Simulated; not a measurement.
# Ligand exchange: NaNH2 + InH2(SH) → NaSH + InH2(NH2)

Species: NaNH2 `[NH2][Na]`, singlet; InH2(SH), singlet; NaSH `[Na][SH]`, singlet; InH2(NH2), singlet. The partners trade NH2 for SH: Na–NH2 and In–SH bonds give way to Na–SH and In–NH2.

Shapes, held fixed at every level: PBE0-D4/def2-TZVP. Programs: an electronic-structure code. The zero-point and thermal change to 298 K, harmonic and unscaled (PBE0-D4/def2-TZVP), is +2.5 kJ/mol.

```tsv
level	kind	ΔH(298 K) (kJ/mol)	less CCSD(T)/def2-TZVPP	core time (sum over the molecules)
HF/def2-SVP	Hartree–Fock	-76.3	-13.4	–
B3LYP-D4/def2-TZVPP	global hybrid	-59.5	+3.4	11 s
BHLYP-D4/def2-TZVPP	global hybrid	-64.5	-1.6	8.8 s
r2SCAN0-D4/def2-TZVPP	global hybrid	-63.0	-0.1	13 s
wB97M-V/def2-TZVPP	range-separated hybrid	-62.0	+0.9	27 s
CCSD(T)/def2-SVP	coupled cluster or CI	-64.1	-1.2	5.2 s
CCSD(T)/def2-TZVPP	coupled cluster or CI	-62.9	0.0	45 s
```

The highest level, CCSD(T)/def2-TZVPP, gives ΔH(298 K) = -62.9 kJ/mol; the levels span -76.3 to -59.5. The column of differences is taken from that level and isn't an error. No measured value is set beside it here. For atoms past krypton def2 sets carry core potentials with scalar relativity. Correlated rows may include outer-core shells of In, Na, which these sets cover unevenly. Core time is wall time times threads, on shared x86 and Arm servers, and rough.

Run times: 28 timed runs behind this (inputs of 3 to 6 atoms) needed 0.25 to 35 s of wall time each (median 1.9 s), on 2 threads (processor not recorded). Among them: CCSD(T)/def2-SVP single point (4 runs), 0.25 to 1.1 s each; PBE0-D4/def2-TZVP vibrational analysis (4 runs), 5.5 to 35 s each. This isn't a like-for-like benchmark. The program was a development build.
